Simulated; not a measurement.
**Molecular dynamics of Cl2H2OSn**

input.yaml

```yaml
crystal:
  periodic: [false, false, false]
  atoms:
    - { symbol: Sn, position_ang: [-0.344444, -0.061059, 0.551554] }
    - { symbol: H, position_ang: [0.986607, -0.0188, 1.703591] }
    - { symbol: Cl, position_ang: [2.231537, 0.149262, 0.340388] }
    - { symbol: O, position_ang: [-1.103592, 1.491221, -0.374707] }
    - { symbol: H, position_ang: [-1.347064, 1.310939, -1.294272] }
    - { symbol: Cl, position_ang: [-0.930845, -1.870165, -0.829655] }
basis:
  gaussian: { orbitals: def2-SVP }
hamiltonian:
  xc: cam_b3lyp
  dispersion: d4
md:
  timestep: 0.5
  n_steps: 126
  ensemble: nve
  temperature: 300.0
  initial_velocities: maxwell_boltzmann
  seed: 7459
```

Command:

```bash
$ dft run input.yaml --threads 2 --pin off --max-ram 3072MiB --backend cpu --events-out ev --progress --plain --runs-dir out
```

It starts at the highest image of a converged band. Of that band: Neighbouring images differ by up to 1.6 eV, so the band resolves the path poorly. A vibrational analysis at the climbing image gives one clearly imaginary mode, 1151i cm⁻¹: a first-order saddle point.

Output, in part (step lines, the closing report, with atoms numbered from 0):

```
md step     0: t =     0.00 fs  T =   300.0 K  F+E_penalty+E_count = -32946.98953043 eV  E_kin = 0.155112 eV  conserved = -32946.83441843 eV  (27 SCF iters)
md step     1: t =     0.50 fs  T =   297.1 K  F+E_penalty+E_count = -32946.98802562 eV  E_kin = 0.153635 eV  conserved = -32946.83439086 eV  (36 SCF iters)
md step     2: t =     1.00 fs  T =   289.5 K  F+E_penalty+E_count = -32946.98397001 eV  E_kin = 0.149671 eV  conserved = -32946.83429899 eV  (35 SCF iters)
md step     3: t =     1.50 fs  T =   279.8 K  F+E_penalty+E_count = -32946.97883964 eV  E_kin = 0.144650 eV  conserved = -32946.83418952 eV  (36 SCF iters)
md step     4: t =     2.00 fs  T =   271.3 K  F+E_penalty+E_count = -32946.97438805 eV  E_kin = 0.140279 eV  conserved = -32946.83410861 eV  (36 SCF iters)
md step     5: t =     2.50 fs  T =   266.6 K  F+E_penalty+E_count = -32946.97191374 eV  E_kin = 0.137827 eV  conserved = -32946.83408628 eV  (36 SCF iters)
md step     6: t =     3.00 fs  T =   266.2 K  F+E_penalty+E_count = -32946.97177709 eV  E_kin = 0.137648 eV  conserved = -32946.83412930 eV  (36 SCF iters)
md step     7: t =     3.50 fs  T =   269.0 K  F+E_penalty+E_count = -32946.97328846 eV  E_kin = 0.139068 eV  conserved = -32946.83422050 eV  (36 SCF iters)
[... lines left out ...]
Total energy: -32948.66102367 eV, -1210.8409592153 hartree
Atom 0 at    -0.258631    -0.079033     0.546625 Å, force    -2.378699     0.812724     0.037102 eV/Å
Atom 1 at    -0.942906    -0.154823     2.163884 Å, force     0.442672     0.007495    -0.804566 eV/Å
Atom 2 at     1.945654     0.178478     0.303733 Å, force     1.923528     0.056089     0.000658 eV/Å
Atom 3 at    -1.029472     1.489833    -0.385567 Å, force     0.114790     0.310670    -0.070332 eV/Å
Atom 4 at    -0.593383     2.026872    -1.086310 Å, force    -0.116377    -0.905526     0.798544 eV/Å
Atom 5 at    -0.932339    -1.855054    -0.790596 Å, force     0.014086    -0.281452     0.038593 eV/Å
Dipole moment:     0.107996     0.145960     0.292717 e Å
```

The steps, from the saved trajectory:

```tsv
time (fs)	T (K)	potential energy less start (eV)	conserved less start (meV/atom)
0	300	0.000	0.00
2	271	0.015	0.05
4	272	0.015	0.02
6	249	0.026	0.04
8	239	0.032	0.02
10	216	0.043	0.04
12	208	0.048	0.05
14	247	0.028	0.04
16	338	-0.019	0.10
18	589	-0.149	0.08
20	1012	-0.367	0.13
22	1698	-0.722	0.02
24	2453	-1.113	-0.05
26	3064	-1.430	-0.21
28	3253	-1.528	-0.15
30	3156	-1.477	-0.12
32	2925	-1.358	-0.04
34	2747	-1.265	-0.05
36	2632	-1.206	-0.06
38	2504	-1.140	-0.12
40	2190	-0.978	-0.19
42	1533	-0.638	-0.05
44	831	-0.274	0.10
46	466	-0.085	0.12
48	479	-0.093	-0.01
50	578	-0.143	0.05
52	819	-0.268	0.02
54	1208	-0.469	0.07
56	1816	-0.784	-0.01
58	2479	-1.127	-0.03
60	3084	-1.440	-0.11
62	3453	-1.631	-0.11
```

All steps were run. The conserved energy stayed within 0.22 meV per atom of its start (net change -0.1 meV per atom), so the integration is sound. The kinetic energy rose, since the run started high on the potential surface and went downhill. A run of 0.063 ps of so small a system gives no equilibrium averages. The orbitals stay closed-shell, which can raise the energy where a bond breaks towards radicals; this wasn't checked here.

Between its relaxed ends the band would form H2–O4 and break Sn1–H2. These pairs go: H2–O4 3.31 → 3.04 Å, Sn1–H2 1.76 → 1.76 Å. In the last frame they stand as before the step (other bonds may differ from the relaxed reactants and products). It ends as one piece, Cl2H2OSn. Pairs count as bonded within 1.25 times the sum of covalent radii (0.12 Å more for H–H).

Last frame:

```xyz
6
Properties=species:S:1:pos:R:3
Sn -0.259 -0.079 0.547
H -0.943 -0.155 2.164
Cl 1.946 0.178 0.304
O -1.030 1.490 -0.386
H -0.593 2.027 -1.086
Cl -0.932 -1.855 -0.791
```

Run time: 6.4 min on 2 threads of Intel(R) Xeon(R) Platinum 8259CL CPU @ 2.50GHz (Skylake/Cascade Lake), on a shared host, peak memory 0.25 GiB.
